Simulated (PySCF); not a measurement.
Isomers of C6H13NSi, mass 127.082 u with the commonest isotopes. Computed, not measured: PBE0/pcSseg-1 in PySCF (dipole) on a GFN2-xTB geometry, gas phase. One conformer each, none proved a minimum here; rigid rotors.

Problem. Order these by rotational constant B, smallest first.
A. `[CH2:1]1[CH2:2][SiH2:3][N:4]([CH:5]2[CH2:6][CH2:7]2)[CH2:8]1` with Si3–N4–C5–C6 -6°, C8–C1–C2–Si3 35°, C1–C2–Si3–N4 -16°, C2–Si3–N4–C5 -168°, N4–C5–C6–C7 111°
B. `[CH2:1]=[CH:2][CH2:3][N:4]1[CH2:5][CH2:6][CH2:7][SiH2:8]1` with C1–C2–C3–N4 128°, C2–C3–N4–C5 -72°, C3–N4–C5–C6 162°, N4–C5–C6–C7 37°, C5–C6–C7–Si8 -37°, C6–C7–Si8–N4 23°
C. `[CH3:1]/[CH:2]=[CH:3]\[C@H:4]1[CH2:5][CH2:6][SiH2:7][NH:8]1` with C2–C3–C4–C5 126°, C3–C4–C5–C6 79°, C4–C5–C6–Si7 33°, C5–C6–Si7–N8 -13°, C6–Si7–N8–C4 -11°
D. `[CH2:1]=[CH:2][Si@@H:3]1[CH2:4][C@H:5]1[N:6]([CH3:7])[CH3:8]` with C1–C2–Si3–C4 22°, C4–C5–N6–C7 -78°

Solution. D (907.8 MHz), C (949.3 MHz), B (1050 MHz), A (1248 MHz).

Problem. Order these by dipole moment, smallest first.
A. `[CH3:1]/[CH:2]=[CH:3]\[C@H:4]1[CH2:5][CH2:6][SiH2:7][NH:8]1` with C2–C3–C4–C5 126°, C3–C4–C5–C6 79°, C4–C5–C6–Si7 33°, C5–C6–Si7–N8 -13°, C6–Si7–N8–C4 -11°
B. `[CH2:1]=[CH:2][CH2:3][N:4]1[CH2:5][CH2:6][CH2:7][SiH2:8]1` with C1–C2–C3–N4 128°, C2–C3–N4–C5 -72°, C3–N4–C5–C6 162°, N4–C5–C6–C7 37°, C5–C6–C7–Si8 -37°, C6–C7–Si8–N4 23°
C. `[CH2:1]1[CH2:2][SiH2:3][N:4]([CH:5]2[CH2:6][CH2:7]2)[CH2:8]1` with Si3–N4–C5–C6 -6°, C8–C1–C2–Si3 35°, C1–C2–Si3–N4 -16°, C2–Si3–N4–C5 -168°, N4–C5–C6–C7 111°

Solution. B (0.57 D), C (0.73 D), A (0.97 D).

Problem. Order these by radius of gyration √(Σ m r²/M), largest first.
A. `[CH2:1]=[CH:2][Si@@H:3]1[CH2:4][C@H:5]1[N:6]([CH3:7])[CH3:8]` with C1–C2–Si3–C4 22°, C4–C5–N6–C7 -78°
B. `[CH2:1]=[CH:2][CH2:3][N:4]1[CH2:5][CH2:6][CH2:7][SiH2:8]1` with C1–C2–C3–N4 128°, C2–C3–N4–C5 -72°, C3–N4–C5–C6 162°, N4–C5–C6–C7 37°, C5–C6–C7–Si8 -37°, C6–C7–Si8–N4 23°
C. `[CH3:1]/[CH:2]=[CH:3]\[C@H:4]1[CH2:5][CH2:6][SiH2:7][NH:8]1` with C2–C3–C4–C5 126°, C3–C4–C5–C6 79°, C4–C5–C6–Si7 33°, C5–C6–Si7–N8 -13°, C6–Si7–N8–C4 -11°
D. `[CH2:1]1[CH2:2][SiH2:3][N:4]([CH:5]2[CH2:6][CH2:7]2)[CH2:8]1` with Si3–N4–C5–C6 -6°, C8–C1–C2–Si3 35°, C1–C2–Si3–N4 -16°, C2–Si3–N4–C5 -168°, N4–C5–C6–C7 111°

Solution. A (2.258 Å), C (2.210 Å), B (2.174 Å), D (2.029 Å).

| SMILES | point group | Ia (u·Å²) | Ib (u·Å²) | Ic (u·Å²) | κ | μa (D) | μb (D) | μc (D) |
| --- | --- | --- | --- | --- | --- | --- | --- | --- |
| C/C=C\[C@H]1CC[SiH2]N1 | C1 | 134.89 | 532.35 | 574.66 | -0.95 | 0.97 | 0.10 | 0.01 |
| C=CCN1CCC[SiH2]1 | C1 | 148.23 | 481.47 | 572.01 | -0.87 | 0.00 | 0.55 | 0.14 |
| C1C[SiH2]N(C2CC2)C1 | C1 | 146.39 | 405.02 | 494.51 | -0.81 | 0.10 | 0.71 | 0.16 |
| C=C[Si@@H]1C[C@H]1N(C)C | C1 | 148.71 | 556.68 | 590.07 | -0.96 | 0.39 | 0.21 | 0.69 |

Time and hardware: 4 timed runs behind this (PBE0/pcSseg-1 NMR shielding; inputs of 21 atoms) took 44 to 72 s of wall time each, on one thread of various AMD EPYC and Arm Neoverse processors. The hosts were shared, so the times are rough.
